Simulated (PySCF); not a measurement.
The multiplicity was assumed; other spin states weren't computed. def2 core potentials replace the inner electrons of Ir.

Excitations are Tamm–Dancoff values on a coarser integration grid. The basis has no diffuse functions, so Rydberg states are missing or too high.

**C3H9IrO (charge 0, multiplicity 1)**

All values below come from TPSSh-D3(BJ)/def2-TZVP // PBE-D3(BJ)/def2-SVP in PySCF 2.14.0.

- HOMO: -5.79 eV
- dipole moment: 3.23 D
- LUMO: -2.62 eV
- HOMO–LUMO gap: 3.16 eV
- S1 excitation (TDA): 2.51 eV
- S1 oscillator strength: 0.005
- T1 excitation (TDA): 1.83 eV
- S1–T1 gap (TDA): 0.68 eV
- charge on the central atom (Mulliken): 0.86 e
- total energy: -299.3775 Ha
- cost: around 30 core-minutes (rough)

```xyz
14

Ir     0.0175     0.0249     0.7994
O      0.0544     0.0799     2.5271
C      1.8110    -0.0664    -0.1675
H      2.3630    -0.9895     0.1085
H      1.5934    -0.0959    -1.2592
H      2.4225     0.8351     0.0475
C     -0.8557     1.5955    -0.1655
H     -0.3173     2.5422     0.0512
H     -0.7851     1.3891    -1.2575
H     -1.9279     1.6824     0.1102
C     -0.9638    -1.5419    -0.0621
H     -2.0380    -1.5392     0.2195
H     -0.8858    -1.4097    -1.1652
H     -0.4884    -2.5067     0.2140
```
Charge 0, spin multiplicity 1.
